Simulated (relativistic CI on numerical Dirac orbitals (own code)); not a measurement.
## Inner-shell lines of Ra77+

These numbers are calculated, not measured: Dirac-Coulomb-Breit CI, orbitals from a KLI potential per configuration, QED by a radiative potential, valence Slater integrals scaled by 0.9 (own radial code, finite nucleus).

Configurations in the expansion (outside the closed core 1s2 2p6): 2s²3s, 2s3s3p, 2s3s4p, 2s²3p, 2s3p4p, 2s3p². Levels of other configurations are missing.

The table holds the strongest lines. The upper levels have an inner-shell vacancy. Auger decay, open to those above the ionisation limit, is not computed, and radiative decays to configurations outside the model are missing too. Absolute energies can be off by a few tenths of a per cent, and at this charge the scaling can make term splittings too narrow, so close lines can change order. LS names give the leading component, which can be well under half, for lower levels too. Brackets number the levels in order of energy.

```
   λ (Å)               Upper             Lower   A (s⁻¹)  gA (s⁻¹)
0.789539   2s3s3p ⁴P°1/2 [4]   2s²3s ²S1/2 [1]  3.44e+14  6.88e+14
0.788749   2s3s3p ⁴P°3/2 [5]   2s²3s ²S1/2 [1]  8.76e+14  3.50e+15
0.788691    2s3p² ⁴P3/2 [12]  2s²3p ²P°3/2 [3]  4.90e+14  1.96e+15
0.788344    2s3p² ²P1/2 [13]  2s²3p ²P°3/2 [3]  9.33e+14  1.87e+15
0.788275     2s3p² ⁴P1/2 [7]  2s²3p ²P°1/2 [2]  1.40e+15  2.80e+15
0.788183    2s3p² ²D5/2 [14]  2s²3p ²P°3/2 [3]  9.18e+14  5.51e+15
0.787821    2s3p² ²D3/2 [15]  2s²3p ²P°3/2 [3]  4.52e+14  1.81e+15
0.786749   2s3s3p ²P°1/2 [6]   2s²3s ²S1/2 [1]  6.43e+14  1.29e+15
0.747318    2s3p² ²P1/2 [13]  2s²3p ²P°1/2 [2]  1.03e+15  2.07e+15
0.747181   2s3s3p ²P°3/2 [9]   2s²3s ²S1/2 [1]  9.84e+14  3.93e+15
0.746968    2s3p² ⁴P5/2 [16]  2s²3p ²P°3/2 [3]  2.66e+14  1.59e+15
0.746848    2s3p² ²D3/2 [15]  2s²3p ²P°1/2 [2]  9.94e+14  3.97e+15
0.746561    2s3p² ²P3/2 [17]  2s²3p ²P°3/2 [3]  1.53e+15  6.11e+15
0.745944  2s3s3p ²P°1/2 [10]   2s²3s ²S1/2 [1]  9.32e+14  1.86e+15
0.745687    2s3p² ²S1/2 [18]  2s²3p ²P°3/2 [3]  7.74e+14  1.55e+15
0.745085  2s3s3p ²P°3/2 [11]   2s²3s ²S1/2 [1]  4.88e+13  1.95e+14
0.601349   2s3p4p ⁴D3/2 [22]  2s²3p ²P°1/2 [2]  3.44e+14  1.37e+15
0.600823  2s3s4p ⁴P°1/2 [19]   2s²3s ²S1/2 [1]  9.65e+13  1.93e+14
0.600797  2s3s4p ⁴P°3/2 [20]   2s²3s ²S1/2 [1]  3.66e+14  1.47e+15
0.600719   2s3p4p ⁴P3/2 [33]  2s²3p ²P°3/2 [3]  1.58e+14  6.31e+14
0.600697   2s3p4p ⁴P1/2 [24]  2s²3p ²P°1/2 [2]  2.82e+14  5.63e+14
0.600684   2s3p4p ²D5/2 [34]  2s²3p ²P°3/2 [3]  3.54e+14  2.12e+15
0.600514   2s3p4p ²P1/2 [35]  2s²3p ²P°3/2 [3]  3.54e+14  7.08e+14
0.600468   2s3p4p ²D3/2 [36]  2s²3p ²P°3/2 [3]  2.10e+14  8.41e+14
 0.59957  2s3s4p ²P°1/2 [21]   2s²3s ²S1/2 [1]  2.80e+14  5.60e+14
0.590857   2s3p4p ²P1/2 [31]  2s²3p ²P°1/2 [2]  4.69e+14  9.38e+14
0.590817   2s3p4p ²D3/2 [32]  2s²3p ²P°1/2 [2]  4.59e+14  1.84e+15
0.590682   2s3p4p ²P3/2 [38]  2s²3p ²P°3/2 [3]  1.61e+14  6.44e+14
0.590577   2s3p4p ²P1/2 [39]  2s²3p ²P°3/2 [3]  3.38e+14  6.76e+14
 0.59057  2s3s4p ²P°3/2 [26]   2s²3s ²S1/2 [1]  3.14e+14  1.26e+15
0.590521   2s3p4p ²D5/2 [40]  2s²3p ²P°3/2 [3]  4.54e+14  2.73e+15
0.590498  2s3s4p ²P°1/2 [27]   2s²3s ²S1/2 [1]  4.73e+14  9.46e+14
0.590168   2s3p4p ²P3/2 [42]  2s²3p ²P°3/2 [3]  3.05e+14  1.22e+15
0.589851   2s3p4p ²S1/2 [43]  2s²3p ²P°3/2 [3]  1.40e+14  2.80e+14
0.589424  2s3s4p ²P°3/2 [28]   2s²3s ²S1/2 [1]  1.67e+14  6.69e+14
```

The run behind this took 0.32 s on one thread (processor not recorded).
